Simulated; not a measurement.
All-electron atom: In2+ in [Kr] 4d10 5s1. All-electron calculation, scalar-relativistic Kohn-Sham, PBE, spin-polarised, spherical densities, finite nucleus; open shells are filled with parallel spins first (spin-orbit coupling, left out, can overturn this in heavy ions); Fermi nuclear charge, rms radius 4.6156 fm. Program: a radial shooting solver on a logarithmic mesh with Libxc functionals.

Normalised radial functions P(r) = r R(r), r in bohr:

r	4d up
0.001825	0.0000
0.002108	0.0000
0.002434	0.0000
0.002811	0.0000
0.003247	0.0001
0.00375	0.0001
0.00433	0.0001
0.005041	0.0002
0.005822	0.0003
0.006724	0.0004
0.007765	0.0006
0.008968	0.0009
0.01036	0.0013
0.01196	0.0019
0.01381	0.0028
0.01595	0.0042
0.01842	0.0061
0.02128	0.0089
0.02457	0.0130
0.02838	0.0187
0.03278	0.0267
0.03785	0.0379
0.04371	0.0531
0.05048	0.0734
0.0583	0.1001
0.06733	0.1344
0.07776	0.1769
0.08981	0.2278
0.1046	0.2896
0.1207	0.3528
0.1394	0.4155
0.161	0.4701
0.186	0.5068
0.2148	0.5143
0.2481	0.4810
0.2865	0.3978
0.3309	0.2608
0.3821	0.0737
0.4413	-0.1510
0.5096	-0.3918
0.5886	-0.6221
0.6797	-0.8138
0.785	-0.9426
0.9066	-0.9954
1.047	-0.9734
1.209	-0.8899
1.396	-0.7651
1.613	-0.6200
1.863	-0.4731
2.168	-0.3316
2.504	-0.2196
2.892	-0.1338
3.34	-0.0741
3.857	-0.0368
4.455	-0.0161
5.144	-0.0060
5.941	-0.0019
6.861	-0.0005
7.924	-0.0001
9.152	0.0000

4d up: eigenvalue -36.649 eV, 1 radial node at r = 0.401 bohr, <r> = 1.17 bohr, 90 % of the charge inside 1.83 bohr.

Cost: the calculation behind this took 6 s of wall time on one thread (processor not recorded).
